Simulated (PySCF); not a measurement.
C$_{6}$H$_{4}$Cl, charge +1, singlet, at a GFN2-xTB geometry (a state made from the parent by changing its charge). Base run: B3LYP/3-21G (PySCF).

PySCF was given this input:
```python
from pyscf import gto, scf, dft

mol = gto.M(
    atom='''
Cl    2.215389   -0.591791   -0.073996
C     0.575682   -0.228499   -0.019852
C    -0.534148   -0.966436    0.008586
C    -1.848752   -0.837070    0.050644
C    -2.237082    0.518316    0.074059
C    -1.238082    1.475703    0.050907
C     0.088721    1.128675    0.006653
H    -2.576635   -1.633147    0.066690
H    -3.290467    0.752552    0.108849
H    -1.507475    2.524432    0.068056
H     0.874938    1.872482   -0.011648
''',
    basis='3-21g',
    charge=1,
    spin=0,
    verbose=4,
)

mf = dft.RKS(mol)
mf.xc = 'b3lyp'
mf.kernel()
```

Variants of this job, named by their change:

| change | ΔE vs base (mEh) | fitting functions |
|---|---|---|
| base | 0.000 | - |
| exchange = seminumerical (SGX) (with mf = sgx.sgx_fit(mf, auxbasis='def2-universal-jfit'); with mf.with_df.dfj = True) | -0.825 | 389 |
| auxbasis = default (with mf = mf.density_fit()) | -0.337 | 650 |
| auxbasis = even-tempered beta=3.0 | (withheld) | (withheld) |
| auxbasis = def2-universal-jkfit | -0.337 | 650 |
| auxbasis = cc-pvqz-jkfit | -0.203 | 988 |
| auxbasis = even-tempered beta=1.6 | (withheld) | (withheld) |
| only_dfj = on; auxbasis = def2-universal-jfit | -0.830 | 389 |
| auxbasis = cc-pvtz-jkfit | -0.238 | 715 |
| auxbasis = def2-universal-jfit | (withheld) | 389 |

Q: Fill in the missing entries.

A: 
- auxbasis = even-tempered beta=3.0, ΔE vs base (mEh): -9.943
- auxbasis = even-tempered beta=3.0, fitting functions: 298
- auxbasis = even-tempered beta=1.6, ΔE vs base (mEh): -4.025
- auxbasis = even-tempered beta=1.6, fitting functions: 663
- auxbasis = def2-universal-jfit, ΔE vs base (mEh): 407.5

A fitting set is made for a task (jfit for Coulomb, jkfit for Coulomb and exchange, ri for correlation) and for a family of orbital bases.
